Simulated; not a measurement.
Reaction (formal exchange of groups at the Si–O bond): `C[SiH2][O][GeH3]` + `CCSC` → `CCS[SiH2]C` + `C[O][GeH3]`

Computed with an electronic-structure code on PBE0-D4/def2-TZVP structures; ΔE is electronic, products minus reactants. CBS: MP2 limit from def2 TZ/QZ plus the TZ coupled-cluster correction, frozen cores. Functionals use def2-TZVPP. B3LYP here is the variant with VWN-RPA as its local correlation; programs differ in this. For Ge outer-core shells are correlated without core-valence functions, which leaves a few kJ/mol of doubt a bond. Scalar relativity is left out up to krypton. Each species was taken in one conformer, which may not be the lowest.

`C[SiH2][O][GeH3]`:

Z-matrix (Å, degrees):
```
C
Si 1 1.858
H 1 1.092 2 110.8
H 1 1.093 2 110.4 3 -119.9
H 1 1.092 2 110.8 3 120.2
O 2 1.638 1 108.9 3 -60.1
H 2 1.493 1 110.4 3 179.1
H 2 1.493 1 110.4 3 60.6
Ge 6 1.774 2 133.9 1 179.8
H 9 1.533 6 105.6 2 -179.8
H 9 1.538 6 108.6 2 -60.0
H 9 1.538 6 108.6 2 60.5
```

`CCSC`:

```xyz
12

C     0.821   -0.841   -0.980
C     0.660   -0.713    0.521
S    -1.028   -0.397    1.078
C    -1.271    1.275    0.468
H     0.557    0.086   -1.493
H     1.860   -1.073   -1.236
H     0.184   -1.636   -1.372
H     1.310    0.069    0.925
H     0.939   -1.645    1.019
H    -0.515    1.953    0.870
H    -1.266    1.320   -0.621
H    -2.251    1.600    0.821
```

`CCS[SiH2]C`:

Cartesian coordinates in Å:
```
C -1.344 0.910 1.834
C -0.141 -0.009 1.873
S 1.114 0.355 0.598
Si 0.178 -0.463 -1.133
C 1.433 -0.435 -2.513
H -1.894 0.807 0.897
H -2.028 0.673 2.654
H -1.040 1.954 1.930
H 0.394 0.093 2.820
H -0.434 -1.057 1.782
H -0.270 -1.850 -0.820
H -1.034 0.310 -1.526
H 1.759 0.587 -2.717
H 2.309 -1.031 -2.252
H 0.997 -0.843 -3.428
```

`C[O][GeH3]`:

Z-matrix (Å, degrees):
```
C
O 1 1.406
H 1 1.099 2 112.2
H 1 1.093 2 108.1 3 119.0
H 1 1.099 2 112.2 3 -122.0
Ge 2 1.779 1 117.8 3 61.0
H 6 1.542 2 108.9 1 -59.8
H 6 1.531 2 104.9 1 -180.0
H 6 1.542 2 108.9 1 59.9
```

| level | ΔE (kJ/mol) | difference from CCSD(T)/CBS |
| --- | --- | --- |
| PBE-D4 | 83.9 | -17.3 |
| r2SCAN-D4 | 95.5 | -5.7 |
| PBE0-D4 | 89.8 | -11.4 |
| B3LYP-D4 | 96.3 | -4.9 |
| ωB97X-V | 96.7 | -4.5 |
| ωB97M-V | 99.0 | -2.2 |
| B2PLYP | 101.8 | 0.6 |
| PBE | 85.6 | -15.6 |
| r2SCAN | 95.9 | -5.3 |
| PBE0 | 91.3 | -9.9 |
| B3LYP | 99.1 | -2.1 |
| HF/def2-TZVPP | 110.9 | 9.7 |
| MP2/def2-TZVPP | 103.5 | 2.3 |
| SCS-MP2/def2-TZVPP | 104.5 | 3.3 |
| CCSD/def2-TZVPP | 102.6 | 1.4 |
| CCSD(T)/def2-TZVPP | 100.0 | -1.2 |
| HF/def2-QZVPP | 113.0 | 11.8 |
| MP2/def2-QZVPP | 104.9 | 3.7 |
| SCS-MP2/def2-QZVPP | 106.0 | 4.8 |
| HF/CBS(def2) | 113.3 | 12.1 |
| MP2/CBS(def2) | 104.7 | 3.5 |
| CCSD/CBS(def2) | 103.8 | 2.6 |
| CCSD(T)/CBS | 101.2 | 0 |

Largest T1 diagnostic among the species: 0.011.

In def2-TZVPP, CCSD(T) changes the Hartree–Fock value by −10.9 kJ/mol (the triples alone add −2.6 kJ/mol) and MP2 changes it by −7.4 kJ/mol. From PBE to PBE0 (25 % exact exchange), in def2-TZVPP and without D4, ΔE moves by +5.7 kJ/mol.

CCSD(T)/CBS has its own doubt, a few kJ/mol and more with outer-core shells, so smaller differences from it don't rank the levels.

Wall-clock times of runs on species here (9 to 15 atoms): PBE-D4/def2-TZVPP single point (4 runs), 1.5 to 2.7 s each on 2 to 4 threads, plus one NVIDIA H100 GPU for one of the runs; B3LYP-D4/def2-TZVPP single point (4 runs), 2.2 to 5.5 s each on 2 to 4 threads, plus one NVIDIA H100 GPU for one of the runs; wB97X-V/def2-TZVPP single point (4 runs), 4.2 to 9 s each on 2 to 4 threads, plus one NVIDIA H100 GPU for one of the runs; wB97M-V/def2-TZVPP single point (4 runs), 6 to 13 s each on 2 to 4 threads, plus one NVIDIA H100 GPU for one of the runs; PBE0-D4/def2-TZVP relaxation (4 runs), 9.5 to 30 s each on 2 to 4 threads, plus one NVIDIA H100 GPU for one of the runs; PBE0-D4/def2-TZVP vibrational analysis (3 runs), 64 s to 2.5 min each on 2 to 4 threads. They ran on various AMD EPYC, Arm Neoverse and Intel Xeon processors (where recorded). Some hosts and some GPUs were shared, and the program was a development build.
